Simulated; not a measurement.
Reactions of C2H6F2Si (`C[Si](C)(F)F`).

Gas-phase electronic energies from the program, PBE0-D4/def2-TZVP geometries. CCSD(T)/CBS adds triple-zeta CCSD(T) − MP2 to the extrapolated MP2 energy (def2 sets, frozen cores). This one scheme is used for every species. Functionals use def2-TZVPP. B3LYP here is the variant with VWN-RPA as its local correlation; programs differ in this. For Mg outer-core shells are correlated without core-valence functions, which leaves a few kJ/mol of doubt a bond. Each species was taken in one conformer, which may not be the lowest.

```
                                                               reaction  B3LYP-D4 (eV)
                            `C[Si](C)(F)F` + CH₄ → `C[Si](C)(C)F` + H–F           1.72
           `C[Si](C)(F)F` + `F[SiH](S)S` → `CS[SiH](F)S` + `C[SiH](F)F`           0.64
`C[Si](C)(F)F` + `FC[SiH](F)Cl` → `C[C@H](F)[Si@H](F)Cl` + `C[SiH](F)F`           0.44
     `C[Si](C)(F)F` + `C[O][Mg][CH3]` → `C[CH2][Mg][O]C` + `C[SiH](F)F`           0.83
             `C[Si](C)(F)F` + `O[SiH2]CS` → `CO[SiH2]CS` + `C[SiH](F)F`           1.10
```

(1) Give the CCSD(T)/CBS values in the same order. (Estimate.)

Largest T1 diagnostic: 0.012, for `F[SiH](S)S`.

Answers

(1) Computed: 1.65, 0.66, 0.43, 0.82, 1.18 eV.

Wall times of runs on species here (2 to 14 atoms): PBE0-D4/def2-TZVPP single point (13 runs), 0.15 to 4.1 s each on 2 to 4 threads; CCSD(T)/def2-TZVPP single point (13 runs), 0.25 s to 5.1 min each on 2 to 4 threads, plus one NVIDIA H100 GPU for one of the runs. They ran on various AMD EPYC and Arm Neoverse processors (where recorded). Some hosts and some GPUs were shared, and the program was a development build.
